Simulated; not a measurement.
Values are calculated unless marked as measured or tabulated.
Neutral cadmium, 48 electrons, occupied as [Ar] 3d10 4s2 4p5 4d10 5s2 4f1 (not the ground configuration).

Code: a radial shooting solver on a logarithmic mesh with Libxc functionals. Model: scalar-relativistic Kohn-Sham, LDA (Slater exchange, Perdew-Wang correlation), spin-polarised, spherical densities, point nucleus; open shells are filled with parallel spins first (spin-orbit coupling, left out, can overturn this in heavy ions).

Energy parts (eV):
total: -152028.042
kinetic: 158158.043
electron-nucleus: -367096.795
Hartree: 60954.093
exchange-correlation: -4043.382

Orbitals (lengths in bohr, moments of r in powers of bohr):
\begin{tabular}{lrrr}
orbital & occ. & eigenvalue (eV) & <r> \\ \hline
1s up & 1 & -26510.04 & 0.03043 \\
1s down & 1 & -26509.76 & 0.03043 \\
2s up & 1 & -3949.541 & 0.1318 \\
2s down & 1 & -3949.339 & 0.1318 \\
2p up & 3 & -3547.900 & 0.1149 \\
2p down & 3 & -3547.633 & 0.1149 \\
3s up & 1 & -747.9148 & 0.3589 \\
3s down & 1 & -747.6056 & 0.3589 \\
3p up & 3 & -616.1230 & 0.3575 \\
3p down & 3 & -615.7861 & 0.3574 \\
3d up & 5 & -409.1452 & 0.3349 \\
3d down & 5 & -408.8076 & 0.3348 \\
4s up & 1 & -119.9141 & 0.8728 \\
4s down & 1 & -118.8155 & 0.8737 \\
4p up & 3 & -80.6930 & 0.9489 \\
4p down & 2 & -79.6601 & 0.9509 \\
4d up & 5 & -24.2608 & 1.212 \\
4d down & 5 & -23.4833 & 1.223 \\
5s up & 1 & -13.3493 & 2.504 \\
5s down & 1 & -13.2695 & 2.513 \\
4f up & 1 & -0.4645 & 17.01 \\
4f down & 0 & -0.3413 & 17.98 \\
\end{tabular}

The highest occupied level is 4f up at -0.465 eV. Summed over all electrons, <r^2> = 356.3 bohr^2, which gives a Langevin (diamagnetic) susceptibility term of -282 x 10^-6 cm^3/mol. Spin moment in Bohr magnetons: 2.

Run time: the calculation behind this took 0.26 s (wall time) on one thread (processor not recorded).
